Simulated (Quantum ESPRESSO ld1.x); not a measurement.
All-electron atom: the polonium ion Po0.75+ in [Xe] 4f14 5d10 6s1.25 6p4 (fractional occupations, a model configuration).

Calculated with ld1.x of Quantum ESPRESSO 7.5: Dirac Kohn-Sham, LDA (Slater exchange, VWN5 correlation), spin-unpolarised, spherical densities, point nucleus; open shells fill j = l - 1/2 first.

Energy parts (eV):
part                    energy
total                  -605059
kinetic                 710994
electron-nucleus      -1536724
Hartree                 231421
exchange-correlation    -10749

Orbitals (lengths in bohr, moments of r in powers of bohr; r(max) is where P^2 peaks):
| orbital | occ. | eigenvalue (eV) | r(max) |
|---|---|---|---|
| 1s1/2 | 2 | -93049.523 | 0.0095 |
| 2s1/2 | 2 | -16785.196 | 0.055 |
| 2p1/2 | 2 | -16137.009 | 0.041 |
| 2p3/2 | 4 | -13682.556 | 0.048 |
| 3s1/2 | 2 | -4078.067 | 0.157 |
| 3p1/2 | 2 | -3784.657 | 0.146 |
| 3p3/2 | 4 | -3233.302 | 0.162 |
| 3d3/2 | 4 | -2753.335 | 0.125 |
| 3d5/2 | 6 | -2636.851 | 0.129 |
| 4s1/2 | 2 | -952.911 | 0.351 |
| 4p1/2 | 2 | -824.861 | 0.348 |
| 4p3/2 | 4 | -687.813 | 0.380 |
| 4d3/2 | 4 | -479.731 | 0.371 |
| 4d5/2 | 6 | -454.163 | 0.380 |
| 4f5/2 | 6 | -183.211 | 0.332 |
| 5s1/2 | 2 | -178.555 | 0.751 |
| 4f7/2 | 8 | -177.228 | 0.337 |
| 5p1/2 | 2 | -133.323 | 0.788 |
| 5p3/2 | 4 | -105.907 | 0.860 |
| 5d3/2 | 4 | -42.234 | 0.985 |
| 5d5/2 | 6 | -38.754 | 1.01 |
| 6s1/2 | 1.25 | -23.486 | 1.77 |
| 6p1/2 | 2 | -13.619 | 2.04 |
| 6p3/2 | 2 | -10.790 | 2.32 |

The highest occupied level is 6p3/2 at -10.790 eV. The density falls to 0.001 e/bohr^3 at r = 4.46 bohr.

The calculation behind this took 1.6 s of wall time on one thread (processor not recorded).
